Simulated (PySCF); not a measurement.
C5H7F, SMILES C[C@@H]1C=C[C@@H]1F.

Coordinates come from a B3LYP-D3(BJ)/def2-SVP optimisation. The structure was generated by enumeration; whether it is a known compound was not checked.

Two levels are set side by side: PBE/def2-TZVP (PySCF) and PBE0/def2-TZVP (PySCF). Same geometry, gas phase. Differences are taken from unrounded values.

```
quantity                      PBE0    PBE  PBE minus PBE0
---------------------------  -----  -----  --------------
orbital gap (eV)              7.51   5.31           -2.20
highest occupied level (eV)  -7.70  -6.55            1.14
lowest empty level (eV)      -0.19  -1.24           -1.05
dipole moment (D)             1.84   1.71           -0.13
mean polarisability (bohr³)   57.1   58.9             1.8
```

PBE's occupied levels lie high since its potential decays too fast outside the molecule; exact exchange lowers them and widens the gap. PBE's more diffuse valence density responds more strongly to a field. Differences between two approximate levels are no errors against the true value.

Rough cost on one machine, each run with all the roots and properties that it gave: PBE0 against PBE within a factor of 2.
